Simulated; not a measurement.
The numbers below are computed, except where a source is named.
All-electron atom: the lawrencium ion Lr92+ in [Ne] 3s1.

Code: a radial shooting solver on a logarithmic mesh with Libxc functionals. Model: scalar-relativistic Kohn-Sham, BLYP, spin-polarised, spherical densities, finite nucleus; open shells are filled with parallel spins first (spin-orbit coupling, left out, can overturn this in heavy ions); Fermi nuclear charge, rms radius 5.95 fm (estimated from 0.836 A^(1/3) + 0.57 fm).

Energy parts (eV):
| part | energy |
|---|---|
| total | -660116.99 |
| kinetic | 888459.22 |
| electron-nucleus | -1579225.03 |
| Hartree | 36782.41 |
| exchange-correlation | -6133.58 |

Orbitals (lengths in bohr, moments of r in powers of bohr; <r^-3> diverges for s and p1/2):
orbital  occ.  eigenvalue (eV)  <r^-3>
1s up       1        -163981.7       -
1s down     1        -163973.4       -
2s up       1        -39795.19       -
2s down     1        -39787.20       -
2p up       3        -33556.65   80550
2p down     3        -33548.88   80580
3s up       1        -16236.19       -
3s down     0        -16197.07       -

The highest occupied level is 3s up at -16236.2 eV. The spin density at the nucleus is 343420 e/bohr^3 (1s 941, 2s -28, 3s 342507). Spin moment in Bohr magnetons: 1. For comparison, the ionisation energy in NIST's Atomic Spectra Database is 16200 eV (theoretical). In exact Kohn-Sham theory the highest level is minus the ionisation energy, but local and semilocal functionals leave it too shallow, through self-interaction and a potential that decays too fast; potentials with the right tail come closer. Summed over all electrons, <r^2> = 0.03640 bohr^2, which gives a Langevin (diamagnetic) susceptibility term of -0.0288 x 10^-6 cm^3/mol. The density falls to 0.001 e/bohr^3 at r = 0.34 bohr. The electron density at the nucleus is 1.744e+07 e/bohr^3 (large components only).

The calculation behind this took 0.09 s (wall time) on one thread (processor not recorded).
